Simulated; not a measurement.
Question: The mean radii <r> (bohr) of the occupied orbitals of an atom or ion are listed with their occupations. Calculated with a radial shooting solver on a logarithmic mesh with Libxc functionals: scalar-relativistic Kohn-Sham, BLYP, spin-polarised, spherical densities, finite nucleus; Fermi nuclear charge, rms radius of each element as measured or else 0.836 A^(1/3) + 0.57 fm.

| orbital | occ. | <r> |
|---|---|---|
| 1s up | 1 | 0.01124 |
| 1s down | 1 | 0.01124 |
| 2s up | 1 | 0.04712 |
| 2s down | 1 | 0.04712 |
| 2p up | 3 | 0.04577 |
| 2p down | 3 | 0.04577 |
| 3s up | 1 | 0.1222 |
| 3s down | 1 | 0.1222 |
| 3p up | 3 | 0.1295 |
| 3p down | 3 | 0.1295 |
| 3d up | 5 | 0.1187 |
| 3d down | 5 | 0.1187 |
| 4s up | 1 | 0.2613 |
| 4s down | 1 | 0.2613 |
| 4p up | 3 | 0.2873 |
| 4p down | 3 | 0.2873 |
| 4d up | 5 | 0.2965 |
| 4d down | 5 | 0.2964 |
| 4f up | 7 | 0.2842 |
| 4f down | 7 | 0.2841 |
| 5s up | 1 | 0.5210 |
| 5s down | 1 | 0.5201 |
| 5p up | 3 | 0.5895 |
| 5p down | 3 | 0.5885 |
| 5d up | 5 | 0.6610 |
| 5d down | 5 | 0.6595 |
| 6s up | 1 | 1.009 |
| 6s down | 1 | 1.010 |
| 5f up | 5 | 0.7743 |
| 6p up | 3 | 1.162 |
| 6p down | 1 | 1.168 |
| 6d up | 2 | 1.359 |

Name the element and its charge. Open shells, if any, are filled with parallel spins first.

Answer: Z = 104, rutherfordium, charge +13: Rf13+ in [Hg] 5f5 6p4 6d2. The 1s radius gives Z: for a bare nucleus <r> = (2 gamma + 1)/(2Z) with gamma = sqrt(1 - (Z/c)^2), 0.01107 bohr for Z = 104, and screening makes it slightly larger (0.01124 here). The occupations add up to 91, and the charge is Z minus that.

Time and hardware: the calculation behind this took 0.44 s on one thread (processor not recorded).
